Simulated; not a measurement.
A set of 12 reactions (atomization), with CCSD(T)/CBS values in kJ/mol:

```csv
reaction,ΔE
`CNBOCF` → B• + 2 C• + F• + 7 H• + N• + O•,5140.0
`[Cl][GeH]([Cl])[GeH3]` → 2 Cl• + 2 Ge• + 4 H•,2140.6
`ClCBr` → Br• + C• + Cl• + 2 H•,1509.0
`C=C[NH][GaH2]` → 2 C• + Ga• + 6 H• + N•,3508.5
`CC([SiH3])BCl` → B• + 2 C• + Cl• + 8 H• + Si•,4645.2
`[F][GeH2][C](F)(F)F` → C• + 4 F• + Ge• + 2 H•,2807.9
`[Cl][Cd][Br]` → Br• + Cd (atom) + Cl•,542.3
`BCO[SiH3]` → B• + C• + 7 H• + O• + Si•,3819.6
`CS[C]1(F)[NH][AlH]1` → Al• + 2 C• + F• + 5 H• + N• + S•,3805.6
`[OH][Al]([SH])[AlH][F]` → 2 Al• + F• + 3 H• + O• + S•,2691.8
`OB1C=C1[SiH3]` → B• + 2 C• + 5 H• + O• + Si•,3966.4
`NBC(N)[SiH3]` → B• + C• + 9 H• + 2 N• + Si•,4926.5
```

Calculated with an electronic-structure code (gas phase, PBE0-D4/def2-TZVP geometries, no zero-point term in ΔE). CBS: MP2 limit from def2 TZ/QZ plus the TZ coupled-cluster correction, frozen cores. This one scheme is used for every species, atoms too. DFT in def2-TZVPP. B3LYP here is the variant with VWN-RPA as its local correlation; programs differ in this. No spin–orbit coupling; open shells (•) take unrestricted orbitals. Spin–orbit coupling would lower the free atoms: a little for Al, B, C, Cl, F, O, S, Si; clearly for Br, Ga, Ge. Elements past krypton have def2 core potentials. For Br, Cd, Ga, Ge outer-core shells are correlated without core-valence functions, so the limit isn't a true one: a few kJ/mol of doubt a bond, and 10 to 20 or more in all where bonds break to atoms. Scalar relativity is left out up to krypton. Each species was taken in one conformer, which may not be the lowest.

Problem. Give the mean, mean absolute and largest difference (level minus CCSD(T)/CBS, kJ/mol) for: PBE-D4, r2SCAN-D4, PBE0-D4, B3LYP-D4, ωB97X-V, PBE, r2SCAN, B3LYP, HF/def2-TZVPP, SCS-MP2/def2-TZVPP, CCSD/def2-TZVPP, CCSD(T)/def2-TZVPP, MP2/def2-QZVPP, MP2/CBS(def2). (Estimate.)

Solution. Computed: 
| level | mean | mean absolute | largest |
| --- | --- | --- | --- |
| PBE-D4 | 60.1 | 66.5 | 144.3 |
| r2SCAN-D4 | 13.5 | 15.0 | 41.0 |
| PBE0-D4 | 0.5 | 23.1 | -65.5 |
| B3LYP-D4 | -8.5 | 25.6 | -53.7 |
| ωB97X-V | 15.9 | 18.7 | 37.2 |
| PBE | 40.8 | 55.0 | 123.2 |
| r2SCAN | 8.8 | 12.0 | 36.2 |
| B3LYP | -39.8 | 39.8 | -82.5 |
| HF/def2-TZVPP | -906.7 | 906.7 | -1408.7 |
| SCS-MP2/def2-TZVPP | -49.4 | 49.4 | -74.1 |
| CCSD/def2-TZVPP | -140.1 | 140.1 | -213.6 |
| CCSD(T)/def2-TZVPP | -88.9 | 88.9 | -134.0 |
| MP2/def2-QZVPP | 23.7 | 29.0 | 84.5 |
| MP2/CBS(def2) | 59.7 | 59.7 | 114.2 |

The largest T1 diagnostic in the set is 0.018, for Al• (customary mark 0.045).

CCSD(T)/CBS is a level of theory with its own doubt, and the functionals carry their triple-zeta basis error, so these figures describe this set and don't rank the functionals.

Wall times of runs on species here (3 to 14 atoms): PBE-D4/def2-TZVPP single point (12 runs), 0.85 to 4 s each; r2SCAN-D4/def2-TZVPP single point (12 runs), 1.9 to 9 s each; B3LYP-D4/def2-TZVPP single point (12 runs), 1.4 to 8 s each; MP2/def2-QZVPP single point (12 runs), 4.7 to 45 s each; PBE0-D4/def2-TZVP relaxation (12 runs), 7 to 60 s each; CCSD(T)/def2-TZVPP single point (12 runs), 4.9 s to 9.5 min each. They ran on 2 to 4 threads of various Arm Neoverse and Intel Xeon processors (where recorded). Some hosts were shared, and the program was a development build.
